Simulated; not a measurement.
Total energies of [closo-1-CB4 (H on C)]- (CH₅B₄⁻) from the program at PBE-D4/def2-TZVPD, gas phase (1 Eh = 27.2114 eV = 2625.5 kJ/mol). The reference geometry is relaxed at PBE-D4/def2-SVPD.

```tsv
state	geometry	energy (Eh)
charge -1 singlet	reference	-140.37775
charge 0 doublet	reference	-140.25160
charge 0 doublet	relaxed at PBE-D4/def2-SVPD	-140.26689
```

Task: Work out the vertical ionisation energy to the doublet.

Result: E(charge 0 doublet) − E(charge -1 singlet) = -140.25160 − (-140.37775) = 0.12615 Eh = 3.43 eV. For comparison, −ε of the highest occupied level is 0.51 eV at this level, 2.92 eV less.

Task: How much does the charge 0 doublet relax, and what is the adiabatic ionisation energy?

Result: Relaxation: -140.25160 − (-140.26689) = 0.01529 Eh = 0.42 eV. Adiabatic ionisation energy: 0.11086 Eh = 3.02 eV, without zero-point energy.

Cost: 3 timed runs behind this (PBE-D4/def2-TZVPD single point; inputs of 10 atoms) needed 2.2 to 8.5 s of wall time each, on 4 threads of Arm Neoverse V1. The hosts were shared, so the times are rough. The program was a development build.
